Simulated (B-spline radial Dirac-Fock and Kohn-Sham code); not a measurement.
# X-ray scattering factor of Np¹⁰⁺

System: Np¹⁰⁺, [Xe] 4f14 5d10 5f1 6s2 6p2.

Input file task.json (cfg lists n, l and occupation; rrms is the nuclear radius in fm):

```json
{"items": [{
  "Z": 93,
  "q": 10,
  "cfg": [[1, 0, 2], [2, 0, 2], [2, 1, 6], [3, 0, 2], [3, 1, 6], [3, 2, 10], [4, 0, 2], [4, 1, 6], [4, 2, 10], [4, 3, 14], [5, 0, 2], [5, 1, 6], [5, 2, 10], [5, 3, 1], [6, 0, 2], [6, 1, 2]],
  "A": 237,
  "rrms": 5.7436,
  "do": ["scatter"],
  "s": [0.0, 0.03, 0.04, 0.05, 0.06, 0.08, 0.09, 0.11, 0.14, 0.17, 0.21, 0.26, 0.32, 0.39, 0.49, 0.6, 0.74, 0.9, 1.11, 1.37, 1.68, 2.07, 2.55],
  "pz": [0, 0.1, 0.15, 0.21, 0.31, 0.45, 0.66, 0.97, 1.4, 2.1, 3.0, 4.4, 6.4, 9.4, 14.0, 20.0, 29.0, 42.0, 62.0, 90.0, 130.0],
  "hv_scatter": [1000, 2000, 8047.8, 10000, 17479.3, 30000, 50000, 200000]
}]}
```

Command: `python xray_run.py task.json out`

Method: Dirac-Fock orbitals of the configuration average with a finite nucleus. Computed with a radial B-spline solver. f₀ is the Fourier transform of the spherical electron density, S the Waller-Hartree incoherent function, and s = sin θ/λ.

```tsv
s (Å⁻¹)	f₀	S
0	83.000	0.000
0.03	82.818	0.180
0.04	82.678	0.318
0.05	82.498	0.494
0.06	82.280	0.705
0.08	81.732	1.227
0.09	81.404	1.533
0.11	80.649	2.222
0.14	79.286	3.411
0.17	77.689	4.724
0.21	75.276	6.562
0.26	71.966	8.854
0.32	67.820	11.468
0.39	63.061	14.302
0.49	56.822	18.071
0.6	50.903	21.988
0.74	44.666	26.655
0.9	38.940	31.514
1.11	33.015	36.974
1.37	27.230	42.224
1.68	21.887	47.161
2.07	17.359	52.426
2.55	14.270	57.924
```

f₀ starts at the number of electrons, 83, and has fallen to half at s ≈ 0.83 Å⁻¹. The sum of ⟨r²⟩ over the electrons is 27.49 bohr².
